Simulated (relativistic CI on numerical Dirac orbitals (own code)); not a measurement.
Sensitivity of the levels of Cm⁸¹⁺ to α and to the nuclear radius

These numbers are calculated, not measured: Dirac-Coulomb-Breit CI, KLI orbitals optimised for each configuration, derivatives by finite differences, unscaled Slater integrals, QED left out (own radial code, finite nucleus).

CI space (outside the closed core [Ne]): 3s²3p³, 3s²3p²3d, 3s3p⁴, 3s²3p3d², 3p⁵, 3s3p³3d, 3p³3d², 3s3p²3d². Levels of other configurations are missing.

With x = (α/α₀)² − 1 an excitation energy changes as ω = ω₀ + qx; K = 2q/ω₀ is the relative enhancement. Terms are leading LS components, so labels can repeat. The field-shift factor is F = δν/δ⟨r²⟩ for the transition from the lowest level.

Lowest level 3s²3p³ ²P°3/2.

| Level | ω₀ (cm⁻¹) | q (cm⁻¹) | K | F (GHz/fm²) |
| --- | --- | --- | --- | --- |
| 3s²3p²3d ²D3/2 | 2630289 | 250200 | 0.19 | 185 |
| 3s²3p²3d ²D5/2 | 4963910 | 2.538e+06 | 1.02 | 355 |
| 3s²3p³ ⁴S°3/2 | 10245051 | 1.514e+07 | 2.96 | -9240 |
| 3s²3p³ ²D°5/2 | 10367198 | 1.512e+07 | 2.92 | -9280 |
| 3s²3p³ ²P°1/2 | 10546972 | 1.514e+07 | 2.87 | -9250 |
| 3s3p⁴ ⁴P5/2 | 12524573 | 1.598e+07 | 2.55 | -65400 |
| 3s²3p²3d ⁴F3/2 | 12744318 | 1.558e+07 | 2.45 | -29500 |
| 3s²3p²3d ⁴F5/2 | 12823907 | 1.535e+07 | 2.39 | -10400 |
| 3s²3p²3d ⁴D1/2 | 12833448 | 1.563e+07 | 2.44 | -33000 |
| 3s²3p²3d ⁴D1/2 | 12890224 | 1.563e+07 | 2.43 | -32000 |
| 3s²3p²3d ²D3/2 | 12914503 | 1.553e+07 | 2.4 | -25200 |
| 3s²3p²3d ²G7/2 | 12953933 | 1.532e+07 | 2.37 | -8980 |
| 3s²3p²3d ²D5/2 | 13332494 | 1.549e+07 | 2.32 | -12200 |

At this charge energies of transitions that change n are usually good to better than 1 %, and those within a shell (Δn = 0) to a few per cent.
